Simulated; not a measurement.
All-electron atom: Sg II in [Rn] 5f14 6d5 (not the ground configuration).

All-electron calculation, non-relativistic Kohn-Sham, TPSS, spin-polarised, spherical densities, point nucleus; open shells are filled with parallel spins first (spin-orbit coupling, left out, can overturn this in heavy ions); meta-GGA in the generalised Kohn-Sham scheme; relativity is left out, which matters for an element this heavy. Program: a radial shooting solver on a logarithmic mesh with Libxc functionals.

Energy parts (hartree):
| part | energy |
|---|---|
| total | -35928.8396 |
| kinetic | 35922.6196 |
| electron-nucleus | -85222.1573 |
| Hartree | 13919.6891 |
| exchange-correlation | -548.9911 |

Orbitals (lengths in bohr, moments of r in powers of bohr):
orbital  occ.  eigenvalue (hartree)       <r^4>   <1/r>      <r>
1s up       1             -4956.716   1.849e-07   105.5  0.01425
1s down     1             -4956.716   1.849e-07   105.5  0.01425
2s up       1             -884.7014  0.00002828   25.16  0.05932
2s down     1             -884.6966  0.00002828   25.16  0.05932
2p up       3             -859.8387  0.00001740   25.21  0.04995
2p down     3             -859.8353  0.00001740   25.21  0.04995
3s up       1             -233.6832   0.0008702   10.03   0.1461
3s down     1             -233.6822   0.0008702   10.03   0.1461
3p up       3             -221.1643   0.0007444   10.01   0.1381
3p down     3             -221.1633   0.0007444   10.01   0.1381
3d up       5             -197.8491   0.0004611   9.973   0.1190
3d down     5             -197.8464   0.0004611   9.973   0.1190
4s up       1             -63.65006     0.01513   4.678   0.3039
4s down     1             -63.64837     0.01513   4.678   0.3039
4p up       3             -57.57473     0.01512   4.609   0.3014
4p down     3             -57.57255     0.01511   4.609   0.3013
4d up       5             -46.20017     0.01460   4.478   0.2933
4d down     5             -46.19688     0.01460   4.478   0.2933
4f up       7             -30.23865     0.01236   4.287   0.2727
4f down     7             -30.23533     0.01235   4.287   0.2727
5s up       1             -14.63564      0.2307   2.263   0.6046
5s down     1             -14.62990      0.2308   2.262   0.6047
5p up       3             -12.06586      0.2653   2.177   0.6222
5p down     3             -12.06056      0.2653   2.176   0.6223
5d up       5              -7.44962      0.3748   1.991   0.6668
5d down     5              -7.44411      0.3736   1.991   0.6666
5f up       7              -1.75469       1.126   1.590   0.8192
5f down     7              -1.73897       1.073   1.598   0.8136
6s up       1              -2.23719       5.926  0.9569    1.348
6s down     1              -2.16143       5.654  0.9707    1.333
6p up       3              -1.49169       9.480  0.8551    1.497
6p down     3              -1.39952       9.107  0.8688    1.479
6d up       5              -0.42468       51.12  0.5950    2.144
6d down     0              -0.31906       62.30  0.5847    2.209

The highest occupied level is 6d up at -11.556 eV. Spin moment in Bohr magnetons: 5. Virial ratio -V/T = 2.00017. The spin density at the nucleus is -5.524 e/bohr^3 (1s -0.008, 2s -0.212, 3s -0.187, 4s 0.075, 5s 0.715, 6s -5.907). Summed over all electrons, <r^2> = 68.57 bohr^2, which gives a Langevin (diamagnetic) susceptibility term of -54.3 x 10^-6 cm^3/mol. The electron density at the nucleus is 8.639e+05 e/bohr^3. The density falls to 0.001 e/bohr^3 at r = 4.15 bohr.

Run time: the run behind this took 0.37 s (wall time) on one thread (processor not recorded).
